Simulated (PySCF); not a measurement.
Members of the series SiXY, Y = hydroxy; each row names its spin state. Gas-phase values, no solvent. One relaxed conformer stands for each flexible species; it need not be the lowest. Strings in code marks are SMILES.

The LUMO from two functionals at the same geometries (PBE0-D3(BJ)/def2-TZVP), both in PySCF: PBE-D3(BJ)/def2-TZVP and PBE0-D3(BJ)/def2-TZVP. 

| species | PBE-D3(BJ)/def2-TZVP (eV) | PBE0-D3(BJ)/def2-TZVP (eV) |
|---|---|---|
| X = amino, multiplicity 1 (`N[Si]O` (lower singlet)) | -1.45 | -0.63 |
| X = silyl, multiplicity 1 (`O[Si][SiH3]` (lower singlet; H–O–Si–Si torsion 180°)) | -3.20 | -2.38 |
| X = cyano, multiplicity 1 (`N#C[Si]O` (lower singlet)) | -3.81 | -3.00 |
| X = boryl, multiplicity 1 (`B[Si]O` (lower singlet)) | -3.29 | -2.33 |
| X = ethynyl, multiplicity 1 (`C#C[Si]O` (lower singlet)) | -3.06 | -2.25 |
| X = mercapto, multiplicity 1 (`O[Si]S` (lower singlet; H–O–Si–S torsion 0°, O–Si–S–H torsion 0°)) | -2.50 | -1.72 |
| X = vinyl, multiplicity 1 (`C=C[Si]O` (lower singlet; C–C–Si–O torsion 180°, C–Si–O–H torsion 0°)) | -2.78 | -1.92 |
| X = formyl, multiplicity 1 (`O=C[Si]O` (lower singlet; O–C–Si–O torsion 95°, C–Si–O–H torsion 8°)) | -3.19 | -2.01 |
| X = isocyano, multiplicity 1 (`[N+](#[C-])[Si]O` (lower singlet)) | -3.44 | -2.57 |
| X = H, multiplicity 1 (`[SiH]O` (lower singlet; H–O–Si–H torsion 180°)) | -2.90 | -2.06 |

Over these rows, drawn at random from the members with no instability flagged (it was tested for open shells, ions and some series alone), PBE minus PBE0-D3(BJ): mean -0.88 eV, from -1.18 eV to -0.78 eV.
